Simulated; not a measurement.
The numbers below are computed, except where a source is named.
All-electron atom: Md3+ in [Rn] 5f11.5 7s0.5 (fractional occupations, a model configuration). Code: a radial shooting solver on a logarithmic mesh with Libxc functionals. Model: Dirac Kohn-Sham, PBEsol, spin-unpolarised, spherical densities, point nucleus; open shells fill j = l - 1/2 first.

Normalised radial functions P(r) = r R(r) (large component), r in bohr:

r           5d5/2
0.001272   0.0000
0.001481   0.0001
0.001724   0.0001
0.002023   0.0002
0.002355   0.0003
0.002764   0.0004
0.003217   0.0007
0.003776   0.0011
0.004395   0.0016
0.005117   0.0024
0.006005   0.0038
0.006991   0.0057
0.008203   0.0087
0.00955    0.0130
0.01121    0.0196
0.01305    0.0286
0.01519    0.0415
0.01782    0.0607
0.02075    0.0858
0.02435    0.1213
0.02835    0.1655
0.03327    0.2241
0.03873    0.2908
0.04509    0.3657
0.05291    0.4463
0.06159    0.5134
0.07228    0.5563
0.08415    0.5501
0.09875    0.4723
0.115      0.3168
0.1338     0.0837
0.157     -0.2178
0.1828    -0.5036
0.2146    -0.7240
0.2498    -0.7805
0.2931    -0.6255
0.3412    -0.2770
0.3972     0.2047
0.4662     0.7360
0.5427     1.1371
0.6369     1.3507
0.7414     1.3314
0.8701     1.1271
1.013      0.8452
1.179      0.5612
1.384      0.3192
1.611      0.1633
1.89       0.0691
2.201      0.0259
2.583      0.0076
3.007      0.0019
3.5        0.0004
4.107      0.0000
4.782      0.0000
5.611      0.0000
6.533      0.0000
7.666      0.0000
8.924      0.0000

5d5/2: eigenvalue -169.53 eV, 2 radial nodes at r = 0.140, 0.374 bohr, <r> = 0.740 bohr, 90 % of the charge inside 1.07 bohr.

Run time: the calculation behind this took 0.21 s on one thread (processor not recorded).
